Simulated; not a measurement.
All-electron atom: Si II in [Ne] 3s2 3p1. Calculated with a radial shooting solver on a logarithmic mesh with Libxc functionals: scalar-relativistic Kohn-Sham, PBEsol, spin-polarised, spherical densities, point nucleus; open shells are filled with parallel spins first.

Local quantities along the radius. ELF = 1/(1 + alpha^2) is the electron localisation function; alpha = (tau - tau_W)/tau_unif compares the Pauli kinetic energy density with that of the uniform gas (summed over spins). tau is taken from the large components.

r (bohr)    ELF     alpha
0.004072  1.000  0.008789
0.005303  1.000  0.009113
0.006905  1.000  0.009611
0.008991  1.000   0.01035
0.01171   1.000   0.01143
0.01524   1.000   0.01306
0.01985   1.000   0.01556
0.02585   1.000   0.01960
0.03366   0.999   0.02651
0.04383   0.998   0.03936
0.05707   0.996   0.06580
0.07431   0.984    0.1274
0.09676   0.923    0.2898
0.126     0.647    0.7384
0.1641    0.273     1.630
0.2136    0.225     1.857
0.2782    0.486     1.029
0.3622    0.772    0.5433
0.4717    0.862    0.3993
0.6142    0.845    0.4286
0.7997    0.613    0.7949
1.033     0.139     2.491
1.345     0.133     2.558
1.752     0.730    0.6080
2.281     0.895    0.3420
2.97      0.792    0.5130
3.867     0.414     1.191
5.035     0.065     3.808
6.557     0.003     17.18
8.538     0.000     127.2

On this mesh the ELF has minima near r = 0.19, 1.2 bohr, which separate the shells, and maxima near 0.54 (0.87), 2.3 (0.90).

Cost: the calculation behind this took 0.15 s on one thread (processor not recorded).
